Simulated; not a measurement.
These are the eigenvalues of the occupied orbitals of an atom or ion with whole-number occupations (hartree). Method: non-relativistic Kohn-Sham, r2SCAN, spin-polarised, spherical densities, point nucleus; meta-GGA in the generalised Kohn-Sham scheme; computed with a radial shooting solver on a logarithmic mesh with Libxc functionals.

1s up: -4673.256
1s down: -4673.256
2s up: -831.7520
2s down: -831.7515
2p up: -807.5776
2p down: -807.5773
3s up: -218.9316
3s down: -218.9178
3p up: -206.8332
3p down: -206.8209
3d up: -184.2478
3d down: -184.2392
4s up: -59.78178
4s down: -59.77990
4p up: -53.94421
4p down: -53.94166
4d up: -43.01824
4d down: -43.01390
4f up: -27.75391
4f down: -27.74486
5s up: -14.51866
5s down: -14.48426
5p up: -12.08098
5p down: -12.04569
5d up: -7.72375
5d down: -7.68718
6s up: -3.16668
6s down: -3.15110
5f up: -2.45171
6p up: -2.44855
6p down: -2.43693
5f down: -2.41744

Which element is it, and in what charge state? The configuration may be excited. Open shells, if any, are filled with parallel spins first.

Answer. Z = 103, lawrencium, charge +4: Lr4+ in [Rn] 5f13. The list shows which subshells hold electrons but not how many an open one holds; the 1s level, -4673.3 hartree, gives Z - s = 96.7 by -(Z - s)^2/2, which with screening narrows Z to a few neighbours, and the depths of the outer levels then fix element, charge and occupations together.

Cost: the run behind this took 0.29 s of wall time on one thread (processor not recorded).
